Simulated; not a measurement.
Cn, configuration [Rn] 5f14 6d10 7s2 (a chosen configuration; the ground configuration is not known). Calculated with a radial shooting solver on a logarithmic mesh with Libxc functionals: scalar-relativistic Kohn-Sham, PBE, spin-polarised, spherical densities, finite nucleus; Fermi nuclear charge, rms radius 6.07 fm (estimated from 0.836 A^(1/3) + 0.57 fm).

Normalised radial functions P(r) = r R(r), r in bohr:

```
   r/bohr * 7s (the largest magnitude, 0.737, reaches the edge; | marks zero)
 0.002112                             | *
 0.002478                             | *
 0.002885                             | *
 0.003386                             | *
 0.003941                             | *
 0.004588                             | *
 0.005385                             | *
 0.006268                             | *
 0.007356                             |*
 0.008564                             |*
  0.01005                             *
   0.0117                            *|
  0.01362                            *|
  0.01598                           * |
  0.01861                          *  |
  0.02184                          *  |
  0.02542                          *  |
  0.02983                          *  |
  0.03473                           * |
  0.04043                            *|
  0.04744                             |*
  0.05523                             |  *
  0.06481                             |   *
  0.07546                             |    *
  0.08855                             |   *
   0.1031                             | *
     0.12                            *|
   0.1408                         *   |
   0.1639                       *     |
   0.1924                       *     |
    0.224                          *  |
   0.2628                             | *
    0.306                             |     *
   0.3562                             |        *
    0.418                             |      *
   0.4866                             | *
   0.5711                       *     |
   0.6648                 *           |
   0.7802                *            |
   0.9083                   *         |
    1.057                           * |
    1.241                             |       *
    1.445                             |                *
    1.695                             |                       *
    1.973                             |                          *
    2.316                             |                         *
    2.696                             |                      *
    3.139                             |                 *
    3.683                             |            *
    4.288                             |        *
    5.032                             |    *
    5.858                             |  *
    6.874                             |*
    8.003                             |*
```

7s: eigenvalue -9.266 eV, 6 radial nodes at r = 0.0101, 0.0446, 0.116, 0.251, 0.509, 1.10 bohr, <r> = 2.46 bohr, 90 % of the charge inside 3.63 bohr.

Time and hardware: the run behind this needed 0.42 s on one thread (processor not recorded).
